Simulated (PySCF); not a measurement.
Precursor series W OH-CH3. Isolated molecules, 0 K electronic values unless said otherwise. One relaxed conformer stands for each flexible species; it need not be the lowest.

Computed with TPSSh-D3(BJ)/def2-TZVP // BP86-D3(BJ)/def2-SVP (PySCF). 

| species | mean distance from the central atom to its bonded neighbours (Å) | coordination number | charge on the central atom (Mulliken) (e) | LUMO (eV) |
|---|---|---|---|---|
| 0 of 6 OH replaced by CH3 | 1.940 | 6 | [?] | -3.18 |
| 1 of 6 OH replaced by CH3 ([W(OH)5(CH3)]) | 1.981 | 6 | 1.44 | -2.85 |
| 2 of 6 OH replaced by CH3 ([W(OH)4(CH3)2]) | 2.021 | 6 | 1.40 | -2.57 |
| 3 of 6 OH replaced by CH3 ([W(OH)3(CH3)3]) | 2.059 | 6 | [?] | [?] |
| 5 of 6 OH replaced by CH3 ([W(OH)(CH3)5]) | 2.134 | 6 | 1.07 | [?] |
| 6 of 6 OH replaced by CH3 ([W(CH3)6]) | 2.171 | 6 | [?] | [?] |

Question: Some entries are withheld; supply them.

Answer: 
- 0 of 6 OH replaced by CH3, charge on the central atom (Mulliken) (e): 1.49
- 3 of 6 OH replaced by CH3 ([W(OH)3(CH3)3]), charge on the central atom (Mulliken) (e): 1.31
- 3 of 6 OH replaced by CH3 ([W(OH)3(CH3)3]), LUMO (eV): -2.27
- 5 of 6 OH replaced by CH3 ([W(OH)(CH3)5]), LUMO (eV): -2.43
- 6 of 6 OH replaced by CH3 ([W(CH3)6]), charge on the central atom (Mulliken) (e): 0.82
- 6 of 6 OH replaced by CH3 ([W(CH3)6]), LUMO (eV): -2.48
